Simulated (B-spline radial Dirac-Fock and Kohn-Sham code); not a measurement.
Photoelectron lines of Pa⁺ at 1050 eV

System: the Pa⁺ ion, configuration [Rn] 5f2 7s2.

Method: Dirac-Hartree-Slater photoionisation with all multipoles and Dirac-Fock thresholds. Computed with a radial finite-basis atomic code. The asymmetry parameter β is from the dipole term alone. Kinetic energies are from the vacuum level. Open shells are spread statistically over j, without multiplet splitting.

The last column is dσ/dΩ = σ/(4π) · [1 + β P₂(cos θ)] at θ = 0° from the polarisation vector of linearly polarised light.

```
subshell  electrons  binding (eV)  kinetic (eV)  σ (kb)      β  dσ/dΩ (kb/sr)
   4p3/2          4        1025.2         24.77     160  -0.57           5.48
   4d3/2          4         764.8         285.2     210  -0.04           16.0
   4d5/2          6         724.8         325.2     339   0.36           36.6
   4f5/2          6         380.7         669.3     655   0.74           90.6
   4f7/2          8         370.8         679.2     846   0.77            119
      5s          2         325.9         724.1    16.4   1.58           3.36
   5p1/2          2         261.2         788.8    13.1   1.07           2.16
   5p3/2          4         211.3         838.7    49.3   1.10           8.25
   5d3/2          4         113.6         936.4    49.4   0.82           7.17
   5d5/2          6         106.2         943.8    74.9   1.11           12.6
   5f5/2       0.86         13.17        1036.8    6.44   0.97           1.01
   5f7/2       1.14         12.56        1037.4    8.14   0.99           1.29
      6s          2         61.12         988.9    3.76   1.63          0.789
   6p1/2          2         40.30        1009.7    2.68   1.24          0.478
   6p3/2          4         31.68        1018.3    8.62   1.21           1.52
      7s          2         11.00        1039.0   0.523   1.64          0.110
```

Branching ratios of the spin-orbit partners (statistical value in brackets): 4d 1.62 (1.50), 4f 1.29 (1.33), 5p 3.75 (2.00), 5d 1.52 (1.50), 5f 1.26 (1.33), 6p 3.21 (2.00).

Run: 5.5 s of CPU time on 1 thread of Intel(R) Xeon(R) 6975P-C (shared host), peak memory 0.54 GiB.
